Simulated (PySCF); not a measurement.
Hexylene glycol, C6H14O2.
SMILES: `C[C@H](O)CC(C)(C)O`

Torsions of this conformer, `[CH3:1][C@H:2]([OH:3])[CH2:4][C:5]([CH3:6])([CH3:7])[OH:8]`: C1–C2–C4–C5 -174°, C2–C4–C5–C6 -175°, H–O3–C2–C1 -162°, H–O8–C5–C4 174°.

The closed-shell ground state was solved at several levels (PySCF, density fitting, gas phase, non-relativistic). Isolated species at its PBE0-D3(BJ)/def2-SVP geometry (one conformer only).

```json
{"level": "PBE0/6-31G*", "basis functions": "140", "HOMO (eV)": "-6.82", "LUMO (eV)": "1.76", "gap (eV)": "8.58", "dipole (D)": "3.55"}
{"level": "wB97X-D/pcSseg-1", "basis functions": "206", "HOMO (eV)": "-9.10", "LUMO (eV)": "2.63", "gap (eV)": "11.73", "dipole (D)": "3.72"}
{"level": "PBE0/pcSseg-1", "basis functions": "206", "HOMO (eV)": "-7.15", "LUMO (eV)": "0.81", "gap (eV)": "7.96", "dipole (D)": "3.65"}
{"level": "PBE0/def2-SVPD", "basis functions": "278", "HOMO (eV)": "-7.31", "LUMO (eV)": "0.20", "gap (eV)": "7.51", "dipole (D)": "3.70"}
{"level": "PBE0/6-31+G*", "basis functions": "172", "HOMO (eV)": "-7.23", "LUMO (eV)": "0.00", "gap (eV)": "7.23", "dipole (D)": "3.83"}
```

(1) Estimate the row for PBE0/def2-SVP, a basis of 182 functions; the other rows only guide the guess.

(2) Over all these levels, which gives the widest orbital gap and which the narrowest?

(3) How much does the basis alone move the frontier levels among the 5 PBE0 rows (the withheld one included)?

(4) How far do the dipole and the HOMO energy spread over the levels?

## Answers

(1) HOMO -6.97 eV, LUMO 1.12 eV, gap 8.09 eV, dipole 3.54 D.

(2) wB97X-D/pcSseg-1 (range-separated hybrid) has the widest, 11.73 eV, and PBE0/6-31+G* (global hybrid, 25 % exact exchange) the narrowest, 7.23 eV. Functional and basis both differ between the two, so the spread mixes both effects.

(3) The HOMO by 0.49 eV and the LUMO by 1.76 eV. By rising basis size (HOMO, LUMO in eV): 6-31G* -6.82, 1.76; 6-31+G* -7.23, 0.00; def2-SVP -6.97, 1.12; pcSseg-1 -7.15, 0.81; def2-SVPD -7.31, 0.20.

(4) The dipole runs from 3.54 to 3.83 D (mean 3.67 D) and the HOMO from -9.10 to -6.82 eV.

Wall time of the runs with 22 atoms in the input: TDDFT PBE0/6-31G*, 25 s; TDDFT PBE0/6-31+G*, 29 s; TDDFT PBE0/def2-SVP, 31 s; PBE0/pcSseg-1 NMR shielding, 38 s; wB97X-D/pcSseg-1 NMR shielding, 50 s; TDDFT PBE0/def2-SVPD, 9.5 min. They ran on one thread (processor not recorded). This isn't a like-for-like benchmark.
